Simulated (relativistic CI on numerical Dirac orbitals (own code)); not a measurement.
Radial parameters of Rf⁸²⁺

These numbers are calculated, not measured: Dirac-Coulomb-Breit CI, orbitals from a KLI potential per configuration, a model potential for QED, unscaled Slater integrals (own radial code, finite nucleus).

Slater integrals F^k, G^k are unscaled and averaged over j, outside the closed core [Ne]; ζ comes from projecting the Hamiltonian with its Breit term on Σ l·s of the shell.

- 3s²3p⁶3d⁴: F^2(3d,3d) = 919580, F^4(3d,3d) = 594140, ζ(3d) = 1.158e+06 cm⁻¹; <r>(3d) = 0.111, <r^2>(3d) = 0.01427 (bohr units).
- 3s²3p⁵3d⁵: ζ(3p) = 1.0062e+07, F^2(3d,3d) = 918950, F^4(3d,3d) = 593700, F^2(3p,3d) = 801460, G^1(3p,3d) = 852040, G^3(3p,3d) = 566520, ζ(3d) = 1.1526e+06 cm⁻¹; <r>(3p) = 0.1208, <r^2>(3p) = 0.01712, <r>(3d) = 0.1111, <r^2>(3d) = 0.01429 (bohr units).
- 3s²3p⁴3d⁶: F^2(3p,3p) = 783700, ζ(3p) = 1.0062e+07, F^2(3d,3d) = 918290, F^4(3d,3d) = 593250, F^2(3p,3d) = 801180, G^1(3p,3d) = 852130, G^3(3p,3d) = 566470, ζ(3d) = 1.1473e+06 cm⁻¹; <r>(3p) = 0.1209, <r^2>(3p) = 0.01713, <r>(3d) = 0.1112, <r^2>(3d) = 0.01431 (bohr units).

**Question.** Give the Racah parameters of the d shell in 3s²3p⁶3d⁴.

**Answer.** B = F²/49 − 5F⁴/441 = 12031 cm⁻¹ and C = 35F⁴/441 = 47154 cm⁻¹.

Averages of the first 10 configurations, taken without configuration mixing, which lowers the lowest level and can move excited configurations by several eV; other configurations of the list can lie among them:

```json
{"Configuration": "3s²3p⁶3d⁴", "Parity": "even", "States": "210", "Average energy above the lowest level (eV)": "874.3"}
{"Configuration": "3s²3p⁵3d⁵", "Parity": "odd", "States": "1512", "Average energy above the lowest level (eV)": "2210.2"}
{"Configuration": "3s²3p⁴3d⁶", "Parity": "even", "States": "3150", "Average energy above the lowest level (eV)": "3559.3"}
{"Configuration": "3s3p⁶3d⁵", "Parity": "even", "States": "504", "Average energy above the lowest level (eV)": "3859.9"}
{"Configuration": "3p⁶3d⁶", "Parity": "even", "States": "210", "Average energy above the lowest level (eV)": "6863.4"}
{"Configuration": "3s3p⁵3d⁶", "Parity": "odd", "States": "2520", "Average energy above the lowest level (eV)": "5193.2"}
{"Configuration": "3s²3p⁶3d³4s", "Parity": "even", "States": "240", "Average energy above the lowest level (eV)": "4952.1"}
{"Configuration": "3s²3p⁶3d³4p", "Parity": "odd", "States": "720", "Average energy above the lowest level (eV)": "5588.1"}
{"Configuration": "3s²3p⁶3d³4d", "Parity": "even", "States": "1200", "Average energy above the lowest level (eV)": "6118.5"}
{"Configuration": "3s²3p⁵3d⁴4s", "Parity": "odd", "States": "2520", "Average energy above the lowest level (eV)": "6274.2"}
```

Run time: the calculation behind this took 0.97 s of wall time on one thread (processor not recorded).
